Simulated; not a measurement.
Basis sets compared for cis-TiCl2(guanMe)2 (C10H24Cl2N6Ti). Total charge 0; singlet. Geometry r2SCAN-D4/def2-SVP. The program on 2 threads of AMD EPYC 7R13 on a shared host and a share (18 GiB) of an NVIDIA H100 80GB HBM3; times are rough, and most runs start from earlier orbitals.

Cartesian coordinates in Å:
```
Ti 0.1962 -1.5226 0.5916
Cl -1.3285 -3.1902 0.8476
Cl 2.0083 -2.6259 1.4085
N -1.2749 -0.0286 0.4866
C -1.8755 0.7705 -0.5408
C -1.0440 0.3531 1.7365
N -1.7811 1.2875 2.4216
C -3.1995 1.4547 2.1823
C -1.2019 2.0817 3.4835
N 0.0024 -0.3221 2.2483
C 0.1695 -0.6386 3.6494
H -2.0004 1.8246 -0.2337
H -2.8626 0.3815 -0.8509
H -1.2348 0.7573 -1.4409
H -3.5562 0.6681 1.5061
H -3.7508 1.3606 3.1354
H -3.4405 2.4416 1.7463
H -0.1075 2.0341 3.4283
H -1.5225 1.7530 4.4896
H -1.5044 3.1362 3.3578
H 0.6869 -1.6057 3.7302
H 0.7868 0.1050 4.1863
H -0.8007 -0.7214 4.1729
N 0.2646 -1.7171 -1.4476
C 0.2253 -2.8928 -2.2869
C 1.1133 -0.6845 -1.6056
N 1.6548 -0.2996 -2.8074
C 0.9580 -0.5126 -4.0577
C 2.9793 0.2800 -2.8897
N 1.3571 -0.1031 -0.4375
C 1.7154 1.2730 -0.2457
H 1.1951 -3.0760 -2.7838
H -0.5553 -2.8346 -3.0677
H -0.0110 -3.7660 -1.6612
H -0.0923 -0.7589 -3.8603
H 0.9845 0.4157 -4.6557
H 1.4058 -1.3212 -4.6647
H 3.4787 0.2022 -1.9163
H 2.9591 1.3410 -3.2001
H 3.5829 -0.2784 -3.6278
H 1.0895 1.7055 0.5543
H 2.7663 1.3940 0.0771
H 1.5646 1.8789 -1.1581
```

Single mean-field runs in def2-SVP, def2-TZVP are fitted with def2-universal-jkfit.

Binding counts from free atoms (Ti triplet, Cl doublet, N quartet, C triplet, H doublet) in the same basis, without a counterpoise term.

```csv
level,functions,energy (Eh),HOMO (eV),LUMO (eV),binding per atom (eV),wall time
PBE-D4/def2-SVP,411,-2491.7306,-4.62,-2.41,4.35,6.5 s
PBE0-D4/def2-SVP,411,-2491.8821,-5.88,-1.63,4.23,5.5 s
```

(1) Estimate the rows for PBE-D4/def2-TZVP (with forces), PBE0-D4/def2-TZVP.

## Answers

(1) 
```json
{"level": "PBE-D4/def2-TZVP (with forces)", "functions": "759", "energy (Eh)": "-2492.9407", "HOMO (eV)": "-4.82", "LUMO (eV)": "-2.58", "binding per atom (eV)": "–", "wall time": "8.5 s"}
{"level": "PBE0-D4/def2-TZVP", "functions": "759", "energy (Eh)": "-2493.0764", "HOMO (eV)": "-6.01", "LUMO (eV)": "-1.69", "binding per atom (eV)": "4.17", "wall time": "5.5 s"}
```
